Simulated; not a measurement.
Results of a calculation; reference values are marked as such.
Task: Lr53.75+, 49.25 electrons, occupied as [Kr] 4d9.25 4f4 (fractional occupations, a model configuration). Level of theory: Dirac Kohn-Sham, PBE, spin-unpolarised, spherical densities, point nucleus; open shells are shared between the two j in proportion to 2j + 1 (a radial shooting solver on a logarithmic mesh with Libxc functionals). Some entries of the table are withheld. Estimate them.

| orbital | occ. | eigenvalue (hartree) | <1/r> (bohr^-1) | <r> (bohr) |
|---|---|---|---|---|
| 1s1/2 | 2 | -5752.809 | 154.8 | 0.01138 |
| 2s1/2 | 2 | (1) | 40.22 | 0.04688 |
| 2p1/2 | 2 | -1166.313 | 39.98 | (2) |
| 2p3/2 | 4 | -914.5657 | 26.02 | (3) |
| 3s1/2 | 2 | -384.9604 | 14.44 | 0.1224 |
| 3p1/2 | 2 | -368.7482 | 14.28 | (4) |
| 3p3/2 | 4 | -308.1853 | 10.57 | (5) |
| 3d3/2 | 4 | -284.5029 | 10.45 | 0.1154 |
| 3d5/2 | 6 | -273.1375 | 9.815 | 0.1212 |
| 4s1/2 | 2 | -166.4484 | (6) | 0.2533 |
| 4p1/2 | 2 | -159.0529 | 6.398 | (7) |
| 4p3/2 | 4 | -140.1261 | 5.128 | (8) |
| 4d3/2 | 3.7 | -129.2010 | 4.993 | 0.2700 |
| 4d5/2 | 5.55 | -125.6833 | 4.768 | 0.2786 |
| 4f5/2 | 1.71429 | (9) | 4.580 | 0.2519 |
| 4f7/2 | 2.28571 | (10) | 4.496 | 0.2557 |

Result: 
(1) 2s1/2 eigenvalue (hartree): -1202.933
(2) 2p1/2 <r> (bohr): 0.03729
(3) 2p3/2 <r> (bohr): 0.04916
(4) 3p1/2 <r> (bohr): 0.1142
(5) 3p3/2 <r> (bohr): 0.1348
(6) 4s1/2 <1/r> (bohr^-1): 6.512
(7) 4p1/2 <r> (bohr): 0.2489
(8) 4p3/2 <r> (bohr): 0.2817
(9) 4f5/2 eigenvalue (hartree): -112.3541
(10) 4f7/2 eigenvalue (hartree): -111.2519

Run time: the run behind this took 0.11 s on one thread (processor not recorded).
